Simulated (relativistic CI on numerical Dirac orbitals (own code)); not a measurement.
## Energy levels of No53+

Calculated at this level of theory: Dirac-Coulomb-Breit CI, KLI orbitals optimised for each configuration, model QED (radiative potential, 1s self-energy scaled to tabulated hydrogen-like ionisation energies), unscaled Slater integrals (own radial code, finite nucleus).

Configuration list (outside the closed core [Ar] 3d10): 4s²4p⁶4d¹⁰4f³, 4s²4p⁶4d⁹4f⁴, 4s²4p⁵4d¹⁰4f⁴, 4s²4p⁶4d¹⁰4f²5s, 4s²4p⁶4d¹⁰4f²5p, 4s²4p⁴4d¹⁰4f⁵, 4s²4p⁶4d¹⁰4f5s², 4s4p⁶4d¹⁰4f⁴, 4s²4p⁶4d⁹4f³5s, 4s²4p⁶4d¹⁰4f5s5p, 4s²4p⁶4d¹⁰4f²5d, 4s²4p⁶4d⁹4f²5s², 4s²4p⁶4d¹⁰4f5p², 4s²4p⁶4d¹⁰4f5s5d, 4s²4p⁶4d⁹4f³5p, 4s²4p⁶4d¹⁰4f²5f, 4p⁶4d¹⁰4f⁵, 4s²4p⁶4d¹⁰4f5p5d, 4s²4p⁶4d¹⁰4f²5g, 4s²4p⁶4d¹⁰4f²6s, 4s²4p⁵4d¹⁰4f³5s, 4s²4p⁶4d¹⁰4f5d², 4s²4p⁵4d¹⁰4f²5s², 4s²4p⁶4d¹⁰4f²6p, 4s²4p⁶4d¹⁰4f²6d, 4s²4p⁶4d¹⁰4f²6g, 4s4p⁶4d¹⁰4f²5s², 4s²4p⁶4d¹⁰4f²7s, 4p⁶4d¹⁰4f⁴5s. Levels of other configurations are missing.

The lowest level is 4s²4p⁶4d¹⁰4f³ ⁴I°9/2, with 58 % of that term; Hund's rules for 4s²4p⁶4d¹⁰4f³ give ⁴I° with J = 9/2, in agreement.

| No. | Configuration | Term | J | E (cm⁻¹) | % | Next component (%) | Lifetime (s) | jj configuration (%) |
| --- | --- | --- | --- | --- | --- | --- | --- | --- |
| 1 | 4s²4p⁶4d¹⁰4f³ | ⁴I° | 9/2 | 0 | 58 | 34 ²H° |  | 4f5/2^3 (98) |
| 2 | 4s²4p⁶4d¹⁰4f³ | ²D° | 3/2 | 73492 | 44 | 33 ⁴F° |  | 4f5/2^3 (98) |
| 3 | 4s²4p⁶4d¹⁰4f³ | ⁴G° | 5/2 | 120294 | 41 | 36 ²F° | 1.59e-02 | 4f5/2^3 (97) |
| 4 | 4s²4p⁶4d¹⁰4f³ | ⁴I° | 11/2 | 195527 | 86 | 13 ²H° | 4.60e-06 | 4f5/2^2 4f7/2 (99) |
| 5 | 4s²4p⁶4d¹⁰4f³ | ²G° | 9/2 | 233147 | 35 | 30 ⁴I° | 7.47e-06 | 4f5/2^2 4f7/2 (98) |
| 6 | 4s²4p⁶4d¹⁰4f³ | ²K° | 13/2 | 258352 | 56 | 32 ⁴I° | 2.85e-04 | 4f5/2^2 4f7/2 (95) |
| 7 | 4s²4p⁶4d¹⁰4f³ | ⁴F° | 5/2 | 261566 | 64 | 21 ²D° | 8.52e-06 | 4f5/2^2 4f7/2 (99) |
| 8 | 4s²4p⁶4d¹⁰4f³ | ⁴S° | 3/2 | 264489 | 36 | 32 ⁴F° | 9.09e-06 | 4f5/2^2 4f7/2 (99) |
| 9 | 4s²4p⁶4d¹⁰4f³ | ²G° | 7/2 | 264660 | 54 | 23 ⁴F° | 2.90e-05 | 4f5/2^2 4f7/2 (99) |
| 10 | 4s²4p⁶4d¹⁰4f³ | ²L° | 15/2 | 292117 | 47 | 41 ²K° | 3.27e-03 | 4f5/2^2 4f7/2 (96) |
| 11 | 4s²4p⁶4d¹⁰4f³ | ⁴G° | 7/2 | 298473 | 59 | 20 ⁴F° | 6.98e-06 | 4f5/2^2 4f7/2 (97) |
| 12 | 4s²4p⁶4d¹⁰4f³ | ⁴D° | 1/2 | 320365 | 64 | 36 ²P° | 9.68e-06 | 4f5/2^2 4f7/2 (99) |
| 13 | 4s²4p⁶4d¹⁰4f³ | ⁴D° | 5/2 | 320485 | 38 | 31 ²D° | 7.15e-06 | 4f5/2^2 4f7/2 (98) |
| 14 | 4s²4p⁶4d¹⁰4f³ | ⁴D° | 3/2 | 321453 | 43 | 36 ²D° | 1.99e-05 | 4f5/2^2 4f7/2 (97) |
| 15 | 4s²4p⁶4d¹⁰4f³ | ²I° | 11/2 | 322386 | 44 | 42 ²H° | 1.14e-04 | 4f5/2^2 4f7/2 (98) |
| 16 | 4s²4p⁶4d¹⁰4f³ | ²H° | 9/2 | 348693 | 38 | 27 ²G° | 1.45e-04 | 4f5/2^2 4f7/2 (90) |
| 17 | 4s²4p⁶4d¹⁰4f³ | ⁴I° | 13/2 | 420934 | 67 | 30 ²K° | 2.87e-06 | 4f5/2 4f7/2^2 (96) |
| 18 | 4s²4p⁶4d¹⁰4f³ | ⁴D° | 7/2 | 454438 | 39 | 26 ²F° | 1.22e-05 | 4f5/2^2 4f7/2 (67) |
| 19 | 4s²4p⁶4d¹⁰4f³ | ²H° | 9/2 | 458662 | 41 | 33 ⁴F° | 3.41e-06 | 4f5/2 4f7/2^2 (98) |
| 20 | 4s²4p⁶4d¹⁰4f³ | ⁴I° | 15/2 | 467255 | 49 | 41 ²L° | 6.35e-06 | 4f5/2 4f7/2^2 (90) |
| 21 | 4s²4p⁶4d¹⁰4f³ | ²H° | 11/2 | 469626 | 67 | 16 ⁴G° | 6.00e-06 | 4f5/2 4f7/2^2 (96) |
| 22 | 4s²4p⁶4d¹⁰4f³ | ²G° | 7/2 | 474093 | 39 | 36 ⁴F° | 4.54e-06 | 4f5/2 4f7/2^2 (85) |
| 23 | 4s²4p⁶4d¹⁰4f³ | ⁴S° | 3/2 | 482743 | 40 | 30 ²D° | 3.72e-06 | 4f5/2 4f7/2^2 (98) |
| 24 | 4s²4p⁶4d¹⁰4f³ | ²D° | 5/2 | 504280 | 68 | 22 ⁴F° | 5.83e-06 | 4f5/2 4f7/2^2 (98) |
| 25 | 4s²4p⁶4d¹⁰4f³ | ⁴G° | 9/2 | 507221 | 46 | 34 ²H° | 4.05e-06 | 4f5/2 4f7/2^2 (95) |
| 26 | 4s²4p⁶4d¹⁰4f³ | ²I° | 11/2 | 523249 | 37 | 36 ⁴G° | 7.00e-06 | 4f5/2 4f7/2^2 (98) |
| 27 | 4s²4p⁶4d¹⁰4f³ | ²P° | 1/2 | 523705 | 64 | 36 ⁴D° | 6.03e-06 | 4f5/2 4f7/2^2 (99) |
| 28 | 4s²4p⁶4d¹⁰4f³ | ²I° | 13/2 | 529106 | 85 | 14 ²K° | 1.03e-05 | 4f5/2 4f7/2^2 (99) |
| 29 | 4s²4p⁶4d¹⁰4f³ | ²L° | 17/2 | 537309 | 100 |  | 1.12e-05 | 4f5/2 4f7/2^2 (100) |
| 30 | 4s²4p⁶4d¹⁰4f³ | ²D° | 3/2 | 545078 | 46 | 40 ⁴D° | 3.21e-06 | 4f5/2 4f7/2^2 (98) |

Energies count from the lowest computed level; ° marks odd parity; lifetimes are radiative, by E1, M1, E2, M2 decay to levels of this space only; some are left blank where a channel outside the calculation adds to the decay or the decay crosses a small, uncertain gap. Filled j subshells are mostly left out of the jj labels.

The mean weight of the leading LS term, summed over parents, in these 30 levels is 53 %, and that of the leading jj configuration (from the same eigenvectors) 96 %, so jj coupling describes them better and the LS labels are nominal.

At this charge energies of transitions that change n are usually good to better than 1 %, and those within a shell (Δn = 0) to a few per cent.

LS names give the leading component of a level, which can be under half, so a name can repeat, a term be missing and a line seem to break the LS rules.

Time and hardware: the run behind this took 14 s of wall time on one thread (processor not recorded).
